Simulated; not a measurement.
Results of a calculation; reference values are marked as such.
Species: Ho II. Configuration: [Xe] 4f11 6p1 (not the ground configuration). Code: a radial shooting solver on a logarithmic mesh with Libxc functionals. Model: scalar-relativistic Kohn-Sham, SCAN, spin-unpolarised, spherical densities, finite nucleus; meta-GGA in the generalised Kohn-Sham scheme; Fermi nuclear charge, rms radius 5.2022 fm.

Unscreened Slater integrals over Kohn-Sham orbitals (cm^-1).

integral,value
"F0(6p,6p)",41326
"F2(6p,6p)",22771
"F0(6p,4f)",53990
"F2(6p,4f)",5632.4
"G2(6p,4f)",1497.5
"G4(6p,4f)",1320.5
"F0(6p,5p)",52341
"F2(6p,5p)",10383
"G0(6p,5p)",1922.4
"G2(6p,5p)",2519.4
"F0(6p,5s)",52944
"G1(6p,5s)",3132.8
"F0(4f,4f)",246540
"F2(4f,4f)",113550
"F4(4f,4f)",70579
"F6(4f,4f)",50596
"F0(4f,5p)",156400
"F2(4f,5p)",53637
"G2(4f,5p)",29612
"G4(4f,5p)",22319
"F0(4f,5s)",177910
"G3(4f,5s)",34491
"F0(5p,5p)",130990
"F2(5p,5p)",70194
"F0(5p,5s)",141220
"G1(5p,5s)",93590
"F0(5s,5s)",154960

Derived for the open shells (J is the average intra-shell exchange parameter used in DFT+U). 4f: F4/F2 = 0.622, F6/F2 = 0.446, J = (286 F2 + 195 F4 + 250 F6)/6435 = 9151 cm^-1. 6p: J = F2/5 = 4554 cm^-1.

Timing: the calculation behind this took 0.12 s on one thread (processor not recorded).
